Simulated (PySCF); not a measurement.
**Molecular orbitals of GaAt**

RHF at R = 2.702 Å; Ga cc-pVDZ-PP with ECP10, At cc-pVDZ-PP with ECP60; scalar-relativistic core potentials (PySCF 2.14). State: ¹Σ⁺ (singlet), closed shell. Only the outer orbitals are listed, counted within each symmetry, core potentials removing the inner ones.

```
orbital  occ.  ε (eV)  on Ga (%)            main shells (%)
     7σ     2  -24.96          4                    96 At s
     8σ     2  -13.53         71           70 Ga s, 27 At p
     5π     2   -9.20          5                    95 At p
     5π     2   -9.20          5                    95 At p
     9σ     2   -8.67         48  52 At p, 25 Ga s, 22 Ga p
     6π     0    0.63         96                    96 Ga p
     6π     0    0.63         96                    96 Ga p
    10σ     0    2.39         93           91 Ga p, 12 At p
```

**Question.** Which are the highest filled and the lowest empty level, where do they sit, and how wide is the gap?

**Answer.** Highest filled 9σ at -8.67 eV (in %: 52 At p, 25 Ga s, 22 Ga p); lowest empty 6π at 0.63 eV (in %: 96 Ga p); the gap at RHF is 9.30 eV. An empty level above zero is unbound, and its energy depends on the basis.

The bond order (Mayer) is 1.03. The ⟨S²⟩ is 0.000, the charge on Ga (Mulliken, basis-dependent) is 0.36 and the charge on Ga (Löwdin, basis-dependent) is 0.17. The dipole moment (positive dipole means Ga(−)At(+)) is -3.04 D. The polarisability along the bond is 105.5 bohr³ and the polarisability across the bond is 44.8 bohr³.

These are scalar-relativistic numbers at best; spin–orbit coupling would shift them, the dissociation energy most.
